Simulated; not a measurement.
Values are calculated unless marked as measured or tabulated.
A nucleus of charge 85.25 with 85 electrons, 85 electrons, occupied as [Hg] 6p5. Code: a radial shooting solver on a logarithmic mesh with Libxc functionals. Model: scalar-relativistic Kohn-Sham, BLYP, spin-polarised, spherical densities, finite nucleus; open shells are filled with parallel spins first (spin-orbit coupling, left out, can overturn this in heavy ions); Fermi nuclear charge, rms radius 5.6915 fm.

Normalised radial functions P(r) = r R(r), r in bohr:

r	5p down
0.001709	0.0086
0.001989	0.0110
0.002316	0.0140
0.002696	0.0179
0.003138	0.0228
0.003654	0.0290
0.004253	0.0368
0.004952	0.0465
0.005764	0.0586
0.006711	0.0735
0.007812	0.0917
0.009095	0.1134
0.01059	0.1391
0.01233	0.1687
0.01435	0.2018
0.0167	0.2375
0.01945	0.2739
0.02264	0.3079
0.02636	0.3351
0.03068	0.3496
0.03572	0.3444
0.04158	0.3119
0.04841	0.2457
0.05636	0.1424
0.06561	0.0051
0.07638	-0.1543
0.08892	-0.3128
0.1035	-0.4371
0.1205	-0.4892
0.1403	-0.4362
0.1633	-0.2646
0.1901	0.0062
0.2213	0.3184
0.2577	0.5841
0.3	0.7090
0.3492	0.6275
0.4065	0.3326
0.4733	-0.1147
0.551	-0.6028
0.6414	-1.0071
0.7467	-1.2341
0.8693	-1.2504
1.012	-1.0894
1.178	-0.8287
1.372	-0.5531
1.597	-0.3232
1.859	-0.1642
2.164	-0.0717
2.519	-0.0265
2.933	-0.0081
3.414	-0.0020
3.975	-0.0004
4.627	-0.0001
5.387	0.0000
6.271	0.0000
7.301	0.0000
8.499	0.0000

5p down: eigenvalue -121.41 eV, 3 radial nodes at r = 0.0659, 0.190, 0.456 bohr, <r> = 0.889 bohr, 90 % of the charge inside 1.27 bohr.

The calculation behind this needed 0.48 s of wall time on one thread (processor not recorded).
